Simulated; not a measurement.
Computed with an electronic-structure code on PBE0-D4/def2-TZVP structures; ΔE is electronic, products minus reactants. CCSD(T)/CBS is the MP2 limit (def2-TZVPP, def2-QZVPP) plus CCSD(T) − MP2 in def2-TZVPP, frozen cores. DFT in def2-TZVPP. HSE06 is defined as in plane-wave codes. Each species was taken in one conformer, which may not be the lowest.

Reaction (redistribution): `O[Si](O)(F)[SiH2]Cl` + `CO[SiH](F)Cl` → `O[SiH](F)[SiH2]Cl` + `CO[Si](O)(F)Cl`

```tsv
level	ΔE (kJ/mol)	difference from CCSD(T)/CBS
LDA (SPW92)	11.6	-0.9
ωB97M-V	12.2	-0.3
PBE	12.6	0.1
PBE0	11.8	-0.7
HSE06	11.7	-0.8
RPA@PBE/def2-TZVPP	11.5	-1.0
MP2/def2-SVP	11.6	-0.9
CCSD/def2-SVP	10.8	-1.7
CCSD/def2-TZVPP	12.3	-0.2
SCS-MP2/def2-QZVPP	13.4	0.9
CCSD(T)/CBS	12.5	0
```

Largest T1 diagnostic among the species: 0.012.

Leaving LDA and LC-ωPBE aside and taking each functional with its dispersion term where it has one, the values, not all of them listed here, spread over 4.9 kJ/mol, from B97M-V to BLYP-D4.

CCSD(T)/CBS has its own doubt, a few kJ/mol and more with outer-core shells, so smaller differences from it don't rank the levels.

Wall-clock times of runs on species here (9 to 10 atoms): BLYP-D4/def2-TZVPP single point (4 runs), 0.9 to 2.6 s each; CCSD(T)/def2-TZVPP single point (4 runs), 27 s to 4.9 min each. They ran on 4 threads of various Arm Neoverse and Intel Xeon processors (where recorded). Some hosts were shared, so the times are rough. The program was a development build.
